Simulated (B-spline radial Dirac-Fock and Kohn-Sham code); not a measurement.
## Magnetic form factor of the 5f shell of Pu⁷⁺

System: plutonium as Pu⁷⁺, configuration 1s2 2s2 2p6 3s2 3p6 3d10 4s2 4p6 4d10 4f14 5s2 5p6 5d10 5f3 6s2 6p4.

The run's input, task.json:

```json
{"items": [{
  "Z": 94,
  "q": 7,
  "cfg": [[1, 0, 2], [2, 0, 2], [2, 1, 6], [3, 0, 2], [3, 1, 6], [3, 2, 10], [4, 0, 2], [4, 1, 6], [4, 2, 10], [4, 3, 14], [5, 0, 2], [5, 1, 6], [5, 2, 10], [5, 3, 3], [6, 0, 2], [6, 1, 4]],
  "A": 244,
  "rrms": 5.8948,
  "do": ["scatter"],
  "s": [0.0, 0.05, 0.1, 0.15, 0.2, 0.25, 0.3, 0.35, 0.4, 0.45, 0.5, 0.6, 0.7, 0.8, 0.9, 1.0, 1.1, 1.2, 1.4, 1.6, 1.8, 2.0, 2.5, 3.0, 3.5, 4.0, 5.0, 6.0],
  "pz": [0, 0.1, 0.2, 0.3, 0.4, 0.5, 0.6, 0.8, 1.0, 1.2, 1.4, 1.6, 1.8, 2.0, 2.5, 3.0, 4.0, 5.0, 7.0, 10.0, 15.0, 20.0, 30.0, 40.0, 60.0, 100.0],
  "hv_scatter": [2000, 5000, 10000, 30000, 50000, 100000, 200000, 500000]
}]}
```

Run with: `python xray_run.py task.json out`

The computed values come from a B-spline atomic structure program: Dirac-Fock densities. ⟨j_K⟩ is the integral of the 5f radial density with the spherical Bessel function j_K(4πsr), s = sin θ/λ.

| s (Å⁻¹) | ⟨j0⟩ | ⟨j2⟩ | ⟨j4⟩ | ⟨j6⟩ |
| --- | --- | --- | --- | --- |
| 0 | 1.0000 | 0.0000 | 0.0000 | 0.0000 |
| 0.05 | 0.9734 | 0.0106 | 0.0000 | 0.0000 |
| 0.1 | 0.8979 | 0.0399 | 0.0007 | 0.0000 |
| 0.15 | 0.7846 | 0.0818 | 0.0031 | 0.0001 |
| 0.2 | 0.6490 | 0.1279 | 0.0088 | 0.0004 |
| 0.25 | 0.5071 | 0.1701 | 0.0184 | 0.0013 |
| 0.3 | 0.3725 | 0.2025 | 0.0317 | 0.0032 |
| 0.35 | 0.2548 | 0.2218 | 0.0478 | 0.0064 |
| 0.4 | 0.1588 | 0.2274 | 0.0649 | 0.0112 |
| 0.45 | 0.0857 | 0.2209 | 0.0814 | 0.0175 |
| 0.5 | 0.0339 | 0.2051 | 0.0956 | 0.0251 |
| 0.6 | -0.0187 | 0.1575 | 0.1137 | 0.0417 |
| 0.7 | -0.0276 | 0.1055 | 0.1167 | 0.0571 |
| 0.8 | -0.0166 | 0.0613 | 0.1076 | 0.0679 |
| 0.9 | -0.0004 | 0.0293 | 0.0912 | 0.0729 |
| 1 | 0.0139 | 0.0092 | 0.0720 | 0.0726 |
| 1.1 | 0.0235 | -0.0014 | 0.0533 | 0.0681 |
| 1.2 | 0.0283 | -0.0052 | 0.0369 | 0.0608 |
| 1.4 | 0.0273 | -0.0022 | 0.0137 | 0.0429 |
| 1.6 | 0.0197 | 0.0050 | 0.0021 | 0.0261 |

Radial moments of the shell: ⟨r²⟩ = 1.461, ⟨r⁴⟩ = 3.547, ⟨r⁶⟩ = 13.22 in powers of bohr.
